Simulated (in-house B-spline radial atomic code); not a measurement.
## The thorium ion Th²⁺: [Rn] 5f1 6d1

All numbers are computed (Dirac-Kohn-Sham B97-1, spherical fractional occupations; Fermi nucleus of rms radius 5.7848 fm) with a B-spline radial code for spherical atoms, not measured.

Z_r = [3n² - l(l+1)]/(2<r>); Z_e = n√(-2ε); the last column is Slater's effective charge. Values are occupation-weighted means over j. An effective charge above Z reflects the relativistic contraction of the inner shells.

```tsv
shell	electrons	ε (eV)	<r> (bohr)	Z_r	Z_e	Slater
1s	2	-109830	0.01411	106.33	89.85	89.70
2s	2	-20393	0.05847	102.61	77.43	85.85
2p	6	-17369	0.05411	92.41	71.46	85.85
3s	2	-5133.9	0.1521	88.75	58.28	78.75
3p	6	-4272.1	0.155	80.64	53.16	78.75
3d	10	-3371.1	0.1422	73.82	47.22	68.85
4s	2	-1305.7	0.3316	72.37	39.19	62.25
4p	6	-1018.6	0.3542	64.93	34.61	62.25
4d	10	-684.42	0.3707	56.65	28.37	50.85
4f	14	-343.87	0.3706	48.57	20.11	39.45
5s	2	-297.39	0.6994	53.62	23.38	32.35
5p	6	-208.09	0.7825	46.64	19.55	32.35
5d	10	-102.43	0.9338	36.95	13.72	18.85
6s	2	-58.17	1.558	34.66	12.41	11.40
6p	6	-36.057	1.885	28.11	9.77	11.40
6d	1	-13.043	2.925	17.44	5.87	3.00
5f	1	-12.138	1.716	18.35	4.72	12.00
```

The least bound orbital is 5f7/2 at -11.9 eV, while the most diffuse is 6d5/2 (<r> = 2.967 bohr against 1.739 bohr): energy order and size order differ.

Spin-orbit splittings of the orbital energies (j = l + 1/2 above j = l - 1/2 when positive): 2p 3433 eV, 3p 787.9 eV, 3d 161.5 eV, 4p 203.8 eV, 4d 37.77 eV, 4f 9.607 eV, 5p 46.69 eV, 5d 6.877 eV, 6p 7.762 eV, 6d 0.5314 eV, 5f 0.5453 eV.

For the 1s electron the small component carries 12.1 % of the norm, the zero-frequency Breit interaction raises the level by 473.3 eV, self-energy by 320.6 eV, and vacuum polarisation lowers it by 77.41 eV.

Caution: exact exchange at fractional occupations of open shells leaves self-interaction of up to several eV.

Run time: the run behind this took 3 s (wall time) on one thread (processor not recorded).
